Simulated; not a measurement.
Np74+, 19 electrons, occupied as [Ar] 3d1. Calculated with a radial shooting solver on a logarithmic mesh with Libxc functionals: non-relativistic Kohn-Sham, TPSS, spin-polarised, spherical densities, point nucleus; open shells are filled with parallel spins first (spin-orbit coupling, left out, can overturn this in heavy ions); meta-GGA in the generalised Kohn-Sham scheme; relativity is left out, which matters for an element this heavy.

Unscreened Slater integrals over Kohn-Sham orbitals (hartree). They are taken over the spin-up orbitals.

integral,value
"F0(3d,3d)",7.0573
"F2(3d,3d)",3.6876
"F4(3d,3d)",2.3953
"F0(3d,3p)",6.3918
"F2(3d,3p)",3.0388
"G1(3d,3p)",3.0421
"G3(3d,3p)",2.0918
"F0(3d,3s)",6.1474
"G2(3d,3s)",2.1222
"F0(3d,2p)",8.8270
"F2(3d,2p)",2.8897
"G1(3d,2p)",2.8077
"G3(3d,2p)",1.6295
"F0(3p,3p)",6.0105
"F2(3p,3p)",3.0248
"F0(3p,3s)",5.8090
"G1(3p,3s)",3.6685
"F0(3p,2p)",7.9053
"F2(3p,2p)",2.0814
"G0(3p,2p)",0.80750
"G2(3p,2p)",0.90633
"F0(3s,3s)",5.6482
"F0(3s,2p)",7.3962
"G1(3s,2p)",0.77698
"F0(2p,2p)",16.002
"F2(2p,2p)",7.6941

Derived for the open shells (J is the average intra-shell exchange parameter used in DFT+U). 3d: Racah B = F2/49 - 5 F4/441 = 0.04810 hartree, C = 35 F4/441 = 0.1901 hartree, C/B = 3.95, F4/F2 = 0.650, J = (F2 + F4)/14 = 0.4345 hartree.

The run behind this took 0.1 s on one thread (processor not recorded).
